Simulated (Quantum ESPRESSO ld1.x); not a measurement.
The numbers below are computed, except where a source is named.
Fr LXXXVI, configuration [He]. Code: ld1.x of Quantum ESPRESSO 7.5. Model: non-relativistic Kohn-Sham, LDA (Slater exchange, VWN5 correlation), spin-unpolarised, spherical densities, point nucleus; relativity is left out, which matters for an element this heavy.

Unscreened Slater integrals over Kohn-Sham orbitals (cm^-1). Empty in this configuration: 2p, 2s.

| integral | value |
|---|---|
| F0(2p,2p) | 3415300 |
| F2(2p,2p) | 1651200 |
| F0(2p,2s) | 3055100 |
| G1(2p,2s) | 1665100 |
| F0(2p,1s) | 4570700 |
| G1(2p,1s) | 949660 |
| F0(2s,2s) | 2837900 |
| F0(2s,1s) | 3961700 |
| G0(2s,1s) | 411950 |
| F0(1s,1s) | 1.1878e+07 |

The run behind this took 0.69 s on one thread (processor not recorded).
